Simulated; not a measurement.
Several starts with the same atoms were relaxed. Li(Me), drawn as [Li][CH3]. Multiplicity 1 throughout.

Atoms are numbered as in this geometry, which each start damages in one way:

```xyz
5

Li    -1.2491    -0.7499    -1.0477
C      0.0814     0.0525     0.0740
H      0.6653    -0.6794     0.6438
H     -0.3175     0.7454     0.8212
H      0.8199     0.6313    -0.4912
```
Charge 0, spin multiplicity 1.

The numbers are results of frozen-core CCSD(T)/def2-TZVP, restricted, not measurements.

|  | start | first stationary point | final structure | point group | ΔE (kcal/mol) |
|---|---|---|---|---|---|
| A | all coordinates scaled by 0.88 | minimum | same bonds | C3v | 0.0 |
| B | all coordinates scaled by 1.25 | minimum | same bonds | C3v | 0.0 |
| C | bond C2-H5 stretched by 0.9 A | minimum | same bonds | C3v | 0.0 |
| D | bond C2-H3 stretched by 0.9 A | minimum | same bonds | C3v | 0.0 |

ΔE is the electronic energy of the final structure above the lowest one found. Bonds are judged by distance (1.2 times the sum of covalent radii, 1.32 for bridging hydrogen, 1.5 where pieces are held stiffly; atoms across a flat four-ring of two O, N, S or halogen bridges, and doubly bridged s-block atoms, are not joined). An optimiser finds the nearest stationary point, so a lower structure may exist.
Frozen core orbitals: 1, fewer than the noble-gas cores hold.
